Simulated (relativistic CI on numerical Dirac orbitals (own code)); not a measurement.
## Radial parameters of Og²⁶⁺

These numbers are calculated, not measured: Dirac-Coulomb-Breit CI, orbitals from a KLI potential per configuration, model QED (radiative potential, 1s self-energy scaled to tabulated hydrogen-like ionisation energies up to Z = 110 and extrapolated), unscaled Slater integrals (own radial code, finite nucleus).

Slater integrals F^k, G^k are unscaled and averaged over j, outside the closed core [Xe] 4f14 5d10 6p6; ζ comes from projecting the Hamiltonian with its Breit term on Σ l·s of the shell.

- 5f6 6s2: F^2(5f,5f) = 183410, F^4(5f,5f) = 124740, F^6(5f,5f) = 93939, ζ(5f) = 26634 cm⁻¹; <r>(5f) = 0.556, <r^2>(5f) = 0.352 (bohr units).
- 5f8: F^2(5f,5f) = 182270, F^4(5f,5f) = 123920, F^6(5f,5f) = 93290, ζ(5f) = 26147 cm⁻¹; <r>(5f) = 0.5597, <r^2>(5f) = 0.3567 (bohr units).
- 5f7 6s: F^2(5f,5f) = 182840, F^4(5f,5f) = 124330, F^6(5f,5f) = 93615, ζ(5f) = 26390, G^3(5f,6s) = 69117 cm⁻¹; <r>(5f) = 0.5579, <r^2>(5f) = 0.3544, <r>(6s) = 0.7345, <r^2>(6s) = 0.5987 (bohr units).

Averages of the first 6 configurations, taken without configuration mixing, which lowers the lowest level and can move excited configurations by several eV; other configurations of the list can lie among them:

```csv
Configuration,Parity,States,Average energy above the lowest level (eV)
5f6 6s2,even,3003,47.0
5f8,even,3003,112.7
5f7 6s,odd,6864,78.4
5f7 7s,odd,6864,415.9
5f4 6s2 7s2,even,1001,678.3
5f6 7s2,even,3003,730.0
```

Cost: the calculation behind this needed 1.1 s on one thread (processor not recorded).
